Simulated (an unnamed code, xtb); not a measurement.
## Relaxing a trial structure of C2H5F2In

The starting geometry of this gas-phase singlet has its atoms placed at random.

```yaml
atoms:
  - { symbol: C, position_ang: [-0.3588, -0.2517, 1.4829] }
  - { symbol: C, position_ang: [-2.4377, -0.7355, 0.2332] }
  - { symbol: F, position_ang: [1.8164, -0.8372, -1.3016] }
  - { symbol: F, position_ang: [0.4525, 0.2330, -0.0597] }
  - { symbol: In, position_ang: [-0.8100, 0.2530, -1.7235] }
  - { symbol: H, position_ang: [1.4022, -0.3564, -1.8650] }
  - { symbol: H, position_ang: [0.6215, -1.0943, -0.1966] }
  - { symbol: H, position_ang: [1.0285, 0.7945, -0.6317] }
  - { symbol: H, position_ang: [0.2025, 0.8014, 1.6652] }
  - { symbol: H, position_ang: [0.7736, -1.1039, 1.9967] }
```

Problem. One run relaxed it with r2SCAN-D4/def2-SVP. What is a likely outcome?

Solution. It ends as a structure given below by its coordinates. Distances that change by over a tenth: F3–H6 (0.85 → 0.97 Å), F4–In5 (2.09 → 2.52 Å), In5–H8 (2.21 → 2.72 Å). Contacts that close: C1–C2 (2.47 → 1.35 Å), C1–H10 (1.51 → 1.10 Å), C2–In5 (2.73 → 2.21 Å), C2–H7 (3.11 → 1.10 Å).

The energy falls by 18.75 eV over 30 steps:

```
step  E − E(last) (eV)
   1            18.747
   4            10.869
   7             4.341
  11             1.067
  14             0.596
  17             0.339
  20             0.243
  24             0.063
  27             0.002
  30             0.000
```

Final geometry (Å):

```xyz
10

C    -0.5739   -0.4941    1.7795
C    -0.9651   -1.2475    0.7352
F     2.1226    0.7656   -2.7284
F     1.4079    0.8935   -0.3539
In   -0.0346   -0.9689   -1.2486
H     1.4615    0.0544   -2.7728
H    -1.7531   -1.9941    0.9262
H     1.8268    1.0184   -1.2086
H     0.2048    0.2750    1.6844
H    -1.0061   -0.5996    2.7869
```

From the same start GFN2-xTB ends elsewhere, in pieces: F2HIn + C2H4.

From so rough a start the end depends on the optimiser's path, so another program may land elsewhere. The end wasn't checked by frequencies. Atoms past krypton carry core potentials, without spin–orbit terms. Run with the unnamed code, 58 s on 2 threads of Intel(R) Xeon(R) Platinum 8375C CPU @ 2.90GHz (Ice Lake), on a shared host.
